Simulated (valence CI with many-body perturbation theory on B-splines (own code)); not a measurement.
Level structure of Fm17+

Method: valence CI with perturbative core correlation (CI+MBPT): five valence electrons over a frozen Dirac-Fock core [Xe] 4f14 5d10, radial functions for each j: 7 s, 7 p, 7 d, 7 f, 4 g, 2 h, with the one-electron correlation potential Σ1, the two-electron term Σ2, the three-electron term Σ3, Breit, model QED; selected CI, second order for the rest, scaled by the run's own slope (own B-spline code, finite nucleus).

No measured levels were compared; by estimate terms of the open shell hold to a few per cent of their energy, and close levels can change places; configurations with another count of f electrons can be misplaced by thousands of cm⁻¹. Core correlation moves these levels by up to 12000 cm⁻¹, and in measured spectra 5 to 20 % of such shifts remained as error; rates that hang on mixing are uncertain with them. Among the levels kept, up to 600 cm⁻¹ of a level comes from second order outside the variational space, and about a tenth of that is noise between levels of different J, which matters for small intervals. Only levels of the ground parity were solved; by the run's estimate the other parity begins above the list, which can be wrong where configurations are misplaced.

Levels 1 to 45 of 48, with energies above the lowest level, (5f5/2^3 6s^2) J=9/2. "Leading %" is the weight of the configuration and term that name the level; weights of strongly mixed levels are sums over their largest components and can fall short. In the jj column 3d3/2^4 stands for four electrons in 3d with j = 3/2. Lifetimes count E1, E2, E3, M1 and M2 decay at the calculated energies, and are blank where another channel may lead or the interval is too uncertain; long ones can be off by a factor of two.

```csv
No.,Configuration,Term,J,E (cm⁻¹),Leading %,Second component,Leading jj,Lifetime
1,5f3 6s2,4I°,9/2,0.0,69,23 % 5f3 6s2 2H°,5f5/2^3 6s^2 (88 %),
2,5f3 6s2,2D°,3/2,13542,32,31 % 5f3 6s2 4F°,5f5/2^3 6s^2 (78 %),
3,5f3 6s2,4I°,11/2,19944,89,8 % 5f3 6s2 2H°,5f5/2^2 5f7/2 6s^2 (95 %),3.74 ms
4,5f2 6s2 6p,4I°,9/2,20852,55,31 % 5f2 6s2 6p 2H°,5f5/2^2 6s^2 6p1/2 (96 %),23.9 s
5,5f3 6s2,4G°,5/2,23980,37,18 % 5f3 6s2 2F°,5f5/2^3 6s^2 (59 %),1.69 s
6,5f3 6s2,2G°,9/2,30313,32,22 % 5f3 6s2 2H°,5f5/2^2 5f7/2 6s^2 (85 %),5.05 ms
7,5f3 6s2,4F°,5/2,32727,53,18 % 5f2 6s2 6p 4G°,5f5/2^2 5f7/2 6s^2 (57 %),10.0 ms
8,5f3 6s2,4I°,13/2,33110,68,25 % 5f3 6s2 2K°,5f5/2^2 5f7/2 6s^2 (65 %),14.2 ms
9,5f3 6s2,4S°,3/2,33416,41,26 % 5f3 6s2 4F°,5f5/2^2 5f7/2 6s^2 (88 %),7.78 ms
10,5f2 6s2 6p,2G°,7/2,34699,39,37 % 5f2 6s2 6p 4H°,5f5/2^2 6s^2 6p1/2 (93 %),411 ms
11,5f3 6s2,2G°,7/2,36423,41,27 % 5f3 6s2 4F°,5f5/2^2 5f7/2 6s^2 (84 %),22.7 ms
12,5f3 6s2,4G°,5/2,39041,28,22 % 5f2 6s2 6p 4G°,5f5/2^2 6s^2 6p1/2 (42 %),12.6 ms
13,5f3 6s2,4F°,3/2,42918,23,23 % 5f2 6s2 6p 2D°,5f5/2^2 6s^2 6p1/2 (51 %),34.2 ms
14,5f3 6s2,4I°,15/2,43318,46,38 % 5f3 6s2 2K°,5f5/2^2 5f7/2 6s^2 (62 %),49.6 ms
15,5f3 6s2,4G°,7/2,43761,57,28 % 5f3 6s2 4F°,5f5/2^2 5f7/2 6s^2 (84 %),5.44 ms
16,5f3 6s2,2H°,11/2,44359,23,20 % 5f2 6s2 6p 4I°,5f5/2^2 5f7/2 6s^2 (43 %),6.49 ms
17,5f3 6s2,2D°,5/2,48981,31,29 % 5f3 6s2 4D°,5f5/2^2 5f7/2 6s^2 (78 %),5.41 ms
18,5f2 6s2 6p,4H°,9/2,49158,20,16 % 5f2 6s2 6p 4G°,5f5/2 5f7/2 6s^2 6p1/2 (59 %),8.39 ms
19,5f3 6s2,2K°,13/2,50659,57,30 % 5f3 6s2 4I°,5f5/2 5f7/2^2 6s^2 (67 %),2.36 ms
20,5f3 6s2,2P°,1/2,51267,52,44 % 5f3 6s2 4D°,5f5/2^2 5f7/2 6s^2 (89 %),3.91 ms
21,5f2 6s2 6p,4I°,11/2,53114,30,16 % 5f2 6s2 6p 4H°,5f5/2 5f7/2 6s^2 6p1/2 (64 %),2.42 ms
22,5f3 6s2,4F°,9/2,53450,31,13 % 5f2 6s2 6p 2H°,5f5/2 5f7/2 6s^2 6p1/2 (43 %),6.18 ms
23,5f3 6s2,4D°,3/2,54151,44,23 % 5f3 6s2 2D°,5f5/2^2 5f7/2 6s^2 (55 %),9.93 ms
24,5f2 6s2 6p,2G°,7/2,54898,27,24 % 5f2 6s2 6p 4G°,5f5/2 5f7/2 6s^2 6p1/2 (88 %),8.18 ms
25,5f2 6s2 6p,4F°,5/2,57673,27,16 % 5f2 6s2 6p 4D°,5f5/2 5f7/2 6s^2 6p1/2 (80 %),8.19 ms
26,5f3 6s2,4G°,9/2,58832,47,33 % 5f3 6s2 2H°,5f5/2 5f7/2^2 6s^2 (69 %),2.49 ms
27,5f3 6s2,4F°,7/2,59822,32,31 % 5f3 6s2 2G°,5f5/2 5f7/2^2 6s^2 (73 %),3.15 ms
28,5f3 6s2,4S°,3/2,60611,34,28 % 5f3 6s2 2D°,5f5/2 5f7/2^2 6s^2 (82 %),2.41 ms
29,5f3 6s2,2L°,15/2,61034,54,40 % 5f3 6s2 4I°,5f5/2 5f7/2^2 6s^2 (40 %),4.25 ms
30,5f2 6s2 6p,4D°,1/2,62038,40,22 % 5f3 6s2 4D°,5f5/2^2 6s^2 6p1/2 (58 %),22.8 ms
31,5f3 6s2,2H°,11/2,62505,63,21 % 5f3 6s2 2I°,5f5/2 5f7/2^2 6s^2 (65 %),4.16 ms
32,5f3 6s2,4G°,9/2,63630,16,15 % 5f2 6s2 6p 2H°,5f5/2 5f7/2 6s^2 6p1/2 (75 %),2.91 ms
33,5f2 6s2 6p,4G°,7/2,65176,20,16 % 5f3 6s2 2G°,5f5/2 5f7/2 6s^2 6p1/2 (70 %),2.29 ms
34,5f3 6s2,2D°,5/2,66518,62,10 % 5f3 6s2 4F°,5f5/2 5f7/2^2 6s^2 (76 %),3.51 ms
35,5f2 6s2 6p,2I°,13/2,66784,25,22 % 5f3 6s2 2I°,5f5/2 5f7/2 6s^2 6p1/2 (44 %),7.38 ms
36,5f3 6s2,4D°,7/2,72144,63,10 % 5f3 6s2 2F°,5f5/2 5f7/2^2 6s^2 (51 %),4.91 ms
37,5f2 6s2 6p,4D°,3/2,72159,28,18 % 5f2 6s2 6p 2P°,5f5/2 5f7/2 6s^2 6p1/2 (81 %),7.43 ms
38,5f3 6s2,4D°,5/2,72772,20,17 % 5f 6s2 6p2 4G°,5f5/2 6s^2 6p1/2^2 (52 %),4.58 ms
39,5f3 6s2,4G°,11/2,72917,50,22 % 5f3 6s2 2H°,5f5/2 5f7/2^2 6s^2 (79 %),3.46 ms
40,5f3 6s2,2H°,9/2,73487,57,19 % 5f3 6s2 4F°,5f5/2 5f7/2^2 6s^2 (57 %),2.89 ms
41,5f2 6s2 6p,4G°,11/2,74002,44,22 % 5f2 6s2 6p 2H°,5f7/2^2 6s^2 6p1/2 (49 %),3.53 ms
42,5f2 6s2 6p,4P°,1/2,74635,43,28 % 5f2 6s2 6p 2S°,5f5/2 5f7/2 6s^2 6p1/2 (67 %),14.4 ms
43,5f3 6s2,2I°,13/2,76931,50,19 % 5f2 6s2 6p 2K°,5f5/2 5f7/2^2 6s^2 (66 %),5.91 ms
44,5f2 6s2 6p,4D°,1/2,78394,31,27 % 5f3 6s2 4D°,5f5/2 5f7/2^2 6s^2 (46 %),5.18 ms
45,5f3 6s2,2D°,3/2,78845,46,30 % 5f3 6s2 4D°,5f5/2 5f7/2^2 6s^2 (81 %),1.67 ms
```

Where two levels of one J and parity lie close, their mixing, g and order are uncertain.

The ionisation energy to 5f2 6s2 3H_4 of the next ion comes out as 336.95 eV (NIST: 351 ± 17 eV (theoretical)). All 48 levels together are meant to be complete up to 82198 cm⁻¹.

The calculation behind this needed 13 min of wall time on one thread of Intel Xeon at 2.3 GHz. The host was shared, so the time is rough.
